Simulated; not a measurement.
Isolated molecules relaxed with PBE0-D4/def2-TZVP; ΔE leaves out vibrations. CCSD(T)/CBS adds triple-zeta CCSD(T) − MP2 to the extrapolated MP2 energy (def2 sets, frozen cores). Functionals use def2-TZVPP. Elements past krypton have def2 core potentials. For In outer-core shells are correlated without core-valence functions, which leaves a few kJ/mol of doubt a bond. One conformer a species, not always the lowest.

Reaction (substitution at a C–O bond): `C[O][In]([OH])[OH]` + `N=C(O)Cl` → `COC(=N)Cl` + `[OH][In]([OH])[OH]`

```json
{"level": "PBE0", "ΔE (eV)": "0.00"}
{"level": "MP2/def2-QZVPP", "ΔE (eV)": "-0.06"}
```

Q: What does CCSD(T)/CBS give? (Estimate.)

A: Computed: -0.04 eV. The listed levels differ from it by 0.04, -0.02 eV.

Largest T1 diagnostic among the species: 0.017.

In def2-TZVPP, CCSD(T) changes the Hartree–Fock value by −0.06 eV (the triples alone add −0.01 eV) and MP2 changes it by −0.08 eV.

CCSD(T)/CBS has its own doubt, a few kJ/mol and more with outer-core shells, so smaller differences from it don't rank the levels.

Wall-clock times of runs on species here (6 to 10 atoms): PBE0-D4/def2-TZVPP single point (4 runs), 2 to 6.5 s each; PBE0-D4/def2-TZVP vibrational analysis (3 runs), 58 s to 4.6 min each. They ran on 2 threads of AMD EPYC 7R13 or Arm Neoverse V1 (where recorded). Some hosts were shared, so the times are rough. The program was a development build.
